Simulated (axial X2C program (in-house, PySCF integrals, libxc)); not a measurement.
**What spin–orbit coupling does to AtF⁻**

Computed with an in-house relativistic program for diatomic molecules. Spin-free means the one-electron spin-free X2C Hamiltonian; two-component (2c) means X2C with spin–orbit coupling and atomic mean-field two-electron Coulomb and Gaunt terms, so the difference of the two also holds small scalar two-electron terms. Basis: At dyall-acv3z [13s15p11d6f1g], F dyall-av3z [7s6p3d2f] (cores contracted in-house); Gaussian nuclei, density fitting, unrestricted open shells. Masses: At 209.987 u, F 18.998 u.

Spin-free state: M_S = 1/2, Λ = 0 (beyond evenly filled blocks: σα); fragments At + F- for PBE0, MP2, CCSD, CCSD(T), PW91; At- + F for HF.

```json
{"level": "PBE0", "Re (Å)": "2.391", "ωe (cm⁻¹)": "276.6", "De (eV)": "1.854", "μ (D)": "-3.90"}
{"level": "HF", "Re (Å)": "2.383", "ωe (cm⁻¹)": "290.9", "De (eV)": "n/a", "μ (D)": "-4.83"}
{"level": "MP2", "Re (Å)": "2.368", "ωe (cm⁻¹)": "299.2", "De (eV)": "1.562", "μ (D)": "n/a"}
{"level": "CCSD", "Re (Å)": "2.367", "ωe (cm⁻¹)": "300.2", "De (eV)": "1.586", "μ (D)": "n/a"}
{"level": "CCSD(T)", "Re (Å)": "2.372", "ωe (cm⁻¹)": "298.3", "De (eV)": "n/a", "μ (D)": "n/a"}
{"level": "PW91", "Re (Å)": "2.434", "ωe (cm⁻¹)": "252.1", "De (eV)": "1.981", "μ (D)": "-3.86"}
```

Correlated methods: 15 electrons correlated (number of frozen shells: At 5 s, 4 p, 3 d, 1 f; F 1 s), 261 virtual spin orbitals or spinors in MP2, 89 natural virtuals in coupled cluster.

Dipoles are positive if F is the positive end and refer to the centre of mass.

Two-component determinant lowest at the distance of the search:

Ω = 1/2 (⟨Sz⟩ = 0.36, ⟨Lz⟩ = 0.14 at HF); fragments At + F- for PBE0, MP2, CCSD, CCSD(T), PW91; At- + F for HF.

```csv
level,Re (Å),ωe (cm⁻¹),De (eV),μ (D)
PBE0,2.429,257.1,1.377,-4.39
HF,2.473,229.6,n/a,-5.99
MP2,2.415,275.0,1.127,n/a
CCSD,2.423,266.7,1.148,n/a
CCSD(T),2.423,269.7,n/a,n/a
PW91,2.473,233.5,1.498,-4.27
```

From the two tables, how do the constants change at the CCSD(T) level (2c against spin-free)?

At the CCSD(T) level Re increases by 0.051 Å and ωe drops by 28.6 cm⁻¹.

Occupations by symmetry block were frozen at the best pattern of an incomplete PBE0 search. Dissociation energies refer to the lowest single-determinant-based atoms at the same level and basis. De is not given where an atomic determinant may have missed its ground term or J level, or where the truncated virtual space spoils (T). Density functionals use the spin component along the axis (collinear). CCSD and (T) use frozen natural virtuals with an MP2 correction for the truncation; (T) itself is uncorrected, so its De runs slightly low. The functionals have no current-density term, which raises determinants with orbital currents, atoms included. The highest occupied level of some functionals is positive through self-interaction error; at Hartree–Fock it is bound. With the outer-core shells frozen, correlated bond lengths of heavy atoms tend to come out a few hundredths of an ångström too long.

Cost: 10 timed runs behind this (inputs of 2 atoms) took 2.7 to 56 s of wall time each (median 6.1 s), on one thread of AMD EPYC 9B14 (Zen 4). The hosts were shared with other jobs, which can slow a run.
